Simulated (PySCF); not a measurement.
## Relativistic effects on the NMR shieldings of SMILES F[BH][BiH2], BBiFH3

Geometry:
```json
{"atom": "F1", "x (Å)": "-1.688", "y (Å)": "1.087", "z (Å)": "0.147"}
{"atom": "B2", "x (Å)": "-1.038", "y (Å)": "-0.030", "z (Å)": "-0.097"}
{"atom": "Bi3", "x (Å)": "1.118", "y (Å)": "0.048", "z (Å)": "-1.039"}
{"atom": "H4", "x (Å)": "-1.618", "y (Å)": "-1.072", "z (Å)": "0.130"}
{"atom": "H5", "x (Å)": "1.583", "y (Å)": "1.352", "z (Å)": "0.103"}
{"atom": "H6", "x (Å)": "1.635", "y (Å)": "-1.212", "z (Å)": "0.129"}
```

Level of theory for the GIAO shieldings: PBE0/pcJ-1 (dyall-v2z on Bi), isolated molecule, finite nuclei, structure from PBE0-D3(BJ)/def2-SVP (PySCF 2.14.0).

Equivalent atoms are averaged.

Isotropic shieldings, Schrödinger Hamiltonian:
```json
{"atoms": "Bi3", "σ (ppm)": "6940"}
{"atoms": "F1", "σ (ppm)": "78.4"}
{"atoms": "B2", "σ (ppm)": "11.8"}
{"atoms": "H4", "σ (ppm)": "23.51"}
{"atoms": "H5/H6", "σ (ppm)": "28.24"}
```

Problem. How do these values change with scalar relativity and with spin–orbit coupling?

Solution. 
```json
{"atoms": "Bi3", "place against the nearest atom past Zn": "itself", "scalar change": "-108", "spin change": "+5422", "σ, full (ppm)": "12254"}
{"atoms": "F1", "place against the nearest atom past Zn": "2 bonds away", "scalar change": "-2.8", "spin change": "+1.0", "σ, full (ppm)": "76.6"}
{"atoms": "B2", "place against the nearest atom past Zn": "bonded", "scalar change": "-1.1", "spin change": "+4.2", "σ, full (ppm)": "14.9"}
{"atoms": "H4", "place against the nearest atom past Zn": "2 bonds away", "scalar change": "-0.18", "spin change": "-4.52", "σ, full (ppm)": "18.81"}
{"atoms": "H5/H6", "place against the nearest atom past Zn": "bonded", "scalar change": "-0.59", "spin change": "-0.28", "σ, full (ppm)": "27.37"}
```

Scalar change: spin-free X2C less non-relativistic. Spin change: spin–orbit X2C less spin-free X2C; at a heavy nucleus it also holds the spin-dependent field terms, which shield all compounds of the element alike (a few ppm at F already). Among H and C the largest spin change is at H4 (2 bonds away): deshielded by 4.52 ppm, so its chemical shift rises against a spin-free estimate.

Problem. How much does spin–orbit coupling lower the total energy, and what happens to the HOMO–LUMO gap?

Solution. With screened-nuclear spin–orbit coupling the energy falls by 735.8 eV, nearly all of it in the cores of the heavy atoms; the gap goes from 5.74 to 5.61 eV.

Time and hardware: 3 timed runs behind this (PBE0/pcJ-1 Bi:dyall-v2z NMR shielding; inputs of 6 atoms) needed 55 s to 3.6 min of wall time each, on one thread of Arm Neoverse V2. The hosts were shared, so the times are rough.
